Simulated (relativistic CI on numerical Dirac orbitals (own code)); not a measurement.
# Th⁵⁵⁺: sensitivity of the levels to the model

Base calculation: Dirac-Coulomb-Breit CI, KLI orbitals optimised for each configuration, model QED (radiative potential, 1s self-energy scaled to tabulated hydrogen-like ionisation energies), unscaled Slater integrals.

CI space (outside the closed core [Ar] 3d10): 4s2.4p5, 4s.4p6, 4s2.4p4.4d, 4s2.4p4.4f, 4s.4p5.4d, 4s.4p5.4f, 4s2.4p3.4d.4f, 4p6.4d, 4s.4p4.4d2, 4p6.4f, 4s.4p4.4f2, 4p5.4d.4f, 4s2.4p4.5s, 4s2.4p3.4f.5s, 4s2.4p4.5p, 4p6.5s, 4s.4p4.4d.5s, 4s2.4p4.5d, 4s.4p5.5s, 4s2.4p4.5f, 4s.4p5.5p, 4s2.4p4.5g, 4p5.4f.5s, 4s.4p5.5d, 4s.4p5.5f, 4s2.4p4.6s, 4s.4p5.5g, 4s2.4p3.4d2, 4s2.4p2.4d3, 4s2.4p2.4d2.4f, 4s.4p3.4d3, 4s.4p3.4d2.4f, 4s2.4p2.4d2.5s, 4p5.4d2, 4p4.4d3, 4p4.4d2.4f, 4p4.4d2.5s, 4p5.4d.5s, 4p4.4d.4f.5s, 4p4.4d.5s2, 4s2.4p3.5s2, 4s2.4p2.4d.5s2, 4s2.4p2.4f.5s2, 4s.4p3.4d.5s2, 4s.4p3.4f.5s2. Double excitations out of closed p, d and f shells are left out; levels of such configurations are missing from the list, as are those of other unlisted configurations, and high levels can miss mixing partners. These lack a partner that the ground configuration has and come out too high: 4s2.4p4.5p, 4s2.4p4.5d, 4s.4p5.5s, 4s2.4p4.5f, 4s.4p5.5p.

Variants: (1) Breit term removed. Shifts of the energy above 4s2.4p5 2P°_3/2, in eV, for the lowest level and the first level of each name with at least 55 % of one term (blank where a level changes its place among those of its configuration and J or its character, or is not in the variant):

| Level | Base | Δ(1) |
| --- | --- | --- |
| 4s2.4p5 2P°_3/2 | 0.000 | 0.000 |
| 4s2.4p4.4d 2D_3/2 | 225.585 | +0.723 |
| 4s2.4p4.4d 4F_9/2 | 265.374 | +1.981 |
| 4s2.4p5 2P°_1/2 | 268.682 | +2.598 |
| 4s2.4p4.4d 2P_1/2 | 270.242 | +1.789 |
| 4s2.4p4.4d 2D_5/2 | 282.877 | +1.746 |
| 4s.4p6 2S_1/2 | 422.323 | +0.709 |
| 4s2.4p4.4d 4D_1/2 | 469.148 | +3.398 |
| 4s2.4p4.4d 2G_7/2 | 482.052 | +3.693 |
| 4s2.4p4.4d 2G_9/2 | 536.826 | +4.728 |

At this charge energies of transitions that change n are usually good to better than 1 %, and those within a shell (Δn = 0) to a few per cent.

Ionisation energy from the two ground configurations alone: base 3444.82 eV; Breit term removed 3448.52 eV. The NIST ASD value (theoretical) is 3445 eV.

LS names give the leading component of a level, which can be under half, so a name can repeat, a term be missing and a line seem to break the LS rules.

Timing: of two timed runs behind this, the shorter took 11 s of wall time and the longer 12 s, on one thread of Intel Xeon 6975P-C (Granite Rapids). The hosts were shared with other jobs, which can slow a run.
